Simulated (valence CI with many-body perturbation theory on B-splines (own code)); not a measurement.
# Ts¹⁰⁴⁺: one-electron terms

Computed by configuration interaction combined with many-body perturbation theory (CI+MBPT): three valence electrons over a frozen Dirac-Fock core [Ne], a basis of 11 s, 11 p, 9 d, 7 f, 5 g, 2 h, 1 i functions for each j, with the one-electron correlation potential Σ1, the two-electron term Σ2, the three-electron term Σ3, Breit, model QED; selected CI, second order for the rest (own B-spline code, finite nucleus).

The last digits are not significant, and no measured levels were compared; by estimate large intervals hold to a few tenths of a per cent, small ones and those within an open d or f shell to about a per cent. The start configuration was taken from a lighter ion of the sequence.

These are the spectroscopic orbitals of the CI (the correlating ones are not listed), shaped by the core and the other valence electrons. h is the expectation value of the core's Dirac-Fock operator, without the valence repulsion; Σ1 is computed up to l = 3 at one energy for each symmetry, that of its lowest orbital but kept below the first core excitation, so for empty shells it is not the orbital's own correlation shift; Breit and QED include the response of the core.

| Orbital | h (hartree) | Σ1 (cm⁻¹) | Breit (cm⁻¹) | QED (cm⁻¹) | ⟨r⟩ (bohr) |
| --- | --- | --- | --- | --- | --- |
| 3s1/2 | -849.1 | -11313 | 311786 | 250530 | 0.09320 |
| 4s1/2 | -448.28 | -3724 | 114379 | 97225 | 0.1786 |
| 5s1/2 | -275.28 | -1694 | 52834 | 46726 | 0.2928 |
| 6s1/2 | -185.74 | -917 | 28986 | 25905 | 0.4355 |
| 3p1/2 | -838.34 | -16301 | 529175 | 77907 | 0.08508 |
| 4p1/2 | -443.97 | -5417 | 194187 | 29374 | 0.1713 |
| 5p1/2 | -273.18 | -2493 | 87695 | 14102 | 0.2861 |
| 6p1/2 | -184.57 | -1355 | 48164 | 7814 | 0.4293 |
| 3p3/2 | -690.39 | -8506 | 172931 | 68123 | 0.1064 |
| 4p3/2 | -384.08 | -3217 | 69571 | 28132 | 0.2001 |
| 5p3/2 | -243.46 | -1567 | 43607 | 14179 | 0.3226 |
| 6p3/2 | -167.76 | -882 | 24820 | 8110 | 0.4735 |
| 3d3/2 | -677.87 | -12350 | 173420 | 1528 | 0.08930 |
| 4d3/2 | -379.33 | -3760 | 67594 | 1942 | 0.1840 |
| 5d3/2 | -241.13 | -1718 | 33231 | 1250 | 0.3073 |
| 3d5/2 | -652.33 | -8201 | 81372 | 11389 | 0.09486 |
| 4d5/2 | -368.28 | -2433 | 29912 | 5765 | 0.1910 |
| 5d5/2 | -235.45 | -1114 | 15361 | 3149 | 0.3157 |
| 4f5/2 | -366.16 | -2495 | 6247 | -1406 | 0.1642 |
| 5f5/2 | -234.38 | -1240 | 4373 | -680 | 0.2894 |
| 4f7/2 | -361.37 | -2115 | 2498 | 1158 | 0.1677 |
| 5f7/2 | -231.91 | -1036 | 1711 | 633 | 0.2935 |
| 5g7/2 | -231.76 |  | 146 | -432 | 0.2563 |
| 5g9/2 | -230.32 |  | 49.1 | 336 | 0.2589 |

Among the shells of the start configuration 3s2 3p1, Σ1 is largest in size for 3p1/2, where it is 0.0089 % of h.

Lowest root of each symmetry, sizes in configuration state functions:

```
  J  Parity  Roots  Reference  Variational  Second order  Change by selected CI (cm⁻¹)  Change by second order (cm⁻¹)
1/2    even      9         63         7542          2521                        -22300                              0
3/2    even     13         98        12342          3433                        -14958                              0
5/2    even     12         98        14093          9140                        -15746                             -1
7/2    even      6         66        12196         13848                        -13695                             -2
9/2    even      3         37         8860         10129                        -12054                             -3
1/2     odd      9         53         7440          4209                        -21785                              0
3/2     odd     14         85        12458          1669                        -16937                              0
5/2     odd     12         81        14020          7253                        -16375                             -1
7/2     odd      7         58        12445          9206                        -16818                             -1
9/2     odd      3         27         8736          5201                         -9440                             -4
```

Cost: the calculation behind this took 1.8 min on one thread of Intel Xeon at 2.8 GHz (Skylake/Cascade Lake). The host was shared with other jobs.
